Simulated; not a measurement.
Neutral tennessine inside a hard spherical wall (all orbitals vanish at R), configuration held at [Rn] 5f14 6d10 7s2 7p5 and not refilled when levels cross. Method: scalar-relativistic Kohn-Sham, r2SCAN, spin-polarised, spherical densities, finite nucleus; open shells are filled with parallel spins first (spin-orbit coupling, left out, can overturn this in heavy ions); meta-GGA in the generalised Kohn-Sham scheme; Fermi nuclear charge, rms radius 6.13 fm (estimated from 0.836 A^(1/3) + 0.57 fm); computed with a radial shooting solver on a logarithmic mesh with Libxc functionals. Eigenvalues in eV for spin up, with the zero of energy where the potential of the charges vanishes at infinity; a dash marks a level that is unbound or too diffuse for the functional's potential to be trusted. A positive occupied level is held by the wall or, in an anion where self-interaction has pushed it up, behind a barrier. The pressure on the wall is -dE/dV.

R (bohr)	E (hartree)	kinetic (hartree)	e(6p)	e(6d)	e(7s)	e(7p)	e(7d, empty)	e(6f, empty)	pressure (GPa)
free	-52895.7195	73115.564	-105.27	-32.088	-25.559	-6.738	-	-	0
20	-52895.7195	73115.564	-105.27	-32.088	-25.559	-6.738	-	-	< 0.0001
15	-52895.7195	73115.564	-105.27	-32.088	-25.559	-6.737	1.452	2.735	< 0.0001
12	-52895.7195	73115.564	-105.27	-32.086	-25.557	-6.736	1.910	4.063	0.000288
6	-52895.6724	73115.898	-104.00	-30.850	-24.453	-5.670	6.401	10.685	4.16
5	-52895.5349	73116.675	-102.00	-28.956	-22.824	-3.769	10.872	14.080	24.0
4	-52894.9433	73119.645	-97.152	-24.473	-18.880	1.874	22.260	21.186	172
3.5	-52894.0188	73124.061	-92.180	-19.975	-14.520	8.761	34.771	28.094	534
2	-52862.7737	73250.223	-30.612	45.070	77.010	146.84	226.24	122.54	46600
1.5	-52770.7442	73570.193	68.042	171.56	294.01	430.88	559.54	291.84	383000

Cost: 10 timed runs behind this needed 0.29 to 0.35 s of wall time each (median 0.32 s), on one thread (processor not recorded).
